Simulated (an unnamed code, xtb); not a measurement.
# Relative energy of two structures of C5H9Ga

Structure I: `C#C[CH2][GaH][CH2]C`, a singlet. Structure II: a singlet given by its coordinates. Both are isolated molecules in the gas phase, relaxed with r2SCAN-D4/def2-SVP; the shapes shown needn't be the lowest conformers.

I (Å):

```csv
atom,x (Å),y (Å),z (Å)
C,-1.5969,2.8340,2.0450
C,-1.0343,1.8725,1.5528
C,-0.4171,0.7067,0.9672
C,-0.9686,-2.4029,-0.2761
C,0.4856,-2.3137,-0.7407
Ga,-1.6755,-0.8148,0.6594
H,-2.0799,3.6883,2.4799
H,0.0567,0.9449,-0.0038
H,0.4006,0.3212,1.6063
H,-3.1516,-0.7124,1.1720
H,-1.1143,-3.2651,0.4029
H,-1.6449,-2.6099,-1.1272
H,0.8200,-3.2368,-1.2446
H,0.6384,-1.4862,-1.4532
H,1.1761,-2.1395,0.1014
```

II (Å):

```yaml
atoms:
  - { symbol: C, position_ang: [2.5162, -0.2294, 0.9047] }
  - { symbol: C, position_ang: [1.3183, 0.2196, 0.5973] }
  - { symbol: C, position_ang: [0.0934, 0.5903, 0.2889] }
  - { symbol: C, position_ang: [-0.4689, 0.6456, -1.1057] }
  - { symbol: C, position_ang: [1.1458, -3.2913, 1.1375] }
  - { symbol: Ga, position_ang: [2.7283, -2.1422, 1.2541] }
  - { symbol: H, position_ang: [3.3569, 0.4785, 0.9539] }
  - { symbol: H, position_ang: [-0.5665, 0.8983, 1.1132] }
  - { symbol: H, position_ang: [-0.7788, 1.6716, -1.3682] }
  - { symbol: H, position_ang: [0.2685, 0.3100, -1.8488] }
  - { symbol: H, position_ang: [-1.3643, 0.0074, -1.1958] }
  - { symbol: H, position_ang: [4.1555, -2.6878, 1.6109] }
  - { symbol: H, position_ang: [0.2419, -2.7162, 0.8855] }
  - { symbol: H, position_ang: [1.2924, -4.0724, 0.3729] }
  - { symbol: H, position_ang: [0.9771, -3.8140, 2.0938] }
```

Close contacts (Å): C1–C2 1.32, C1–Ga6 1.96, C2–C3 1.32, C3–C4 1.50, C5–Ga6 1.96, C1–H7 1.10, C3–H8 1.10, C4–H9 1.10, C4–H10 1.10, C4–H11 1.10, C5–H13 1.10, C5–H14 1.10, C5–H15 1.10, Ga6–H12 1.57.

Task: Estimate E(II) − E(I) at the level CCSD(T)/def2-SVP + ΔMP2/def2-TZVPP.

Result: Calculated at CCSD(T)/def2-SVP + ΔMP2/def2-TZVPP: E(II) − E(I) = −0.494 eV, so structure II lies lower.

How the difference moves with the method:

| level | geometry | E(II) − E(I) (eV) | departure from the last row (eV) | job, with rough time for the two |
| --- | --- | --- | --- | --- |
| r2SCAN-D4/def2-SVP | r2SCAN-D4/def2-SVP | −0.675 | −0.181 | optimisation, 14 min |
| HF/def2-SVP | r2SCAN-D4/def2-SVP | −0.512 | −0.017 | part of the CCSD(T) run |
| MP2/def2-SVP | r2SCAN-D4/def2-SVP | −0.399 | +0.095 | part of the CCSD(T) run |
| CCSD(T)/def2-SVP | r2SCAN-D4/def2-SVP | −0.507 | −0.013 | single point |
| CCSD(T)/def2-SVP + ΔMP2/def2-TZVPP | r2SCAN-D4/def2-SVP | −0.494 |  | single point, 5.7 min |

The levels shown agree on the order. The largest departure from CCSD(T)/def2-SVP + ΔMP2/def2-TZVPP is that of r2SCAN-D4/def2-SVP, 0.181 eV. Levels run at GFN2-xTB geometries aren't shown. The last row adds to CCSD(T) the change of the MP2 difference between the two basis sets, here +0.013 eV.

With thermal terms from frequencies at re-optimised GFN2-xTB minima (ideal gas, soft modes damped towards free rotors, one conformer each, 298.15 K, 1 atm): on the last row, ΔE + ΔZPE = −0.501, ΔH = −0.499, ΔG = −0.516 eV.

The correlated steps freeze 14 core orbitals; the filled d shell of Ga is correlated, in a basis made for valence electrons. Programs: unnamed code, xtb 6.7.1; the last row on 2 threads of Intel(R) Xeon(R) Processor @ 2.50GHz (Skylake/Cascade Lake) on a shared host.

Wall time of the runs with 15 atoms in the input: unnamed code (10 runs), 11 s to 13 min each. They ran on 2 threads of Intel Xeon at 2.5 GHz (Skylake/Cascade Lake). The machines were shared, and the unnamed code was a development build.
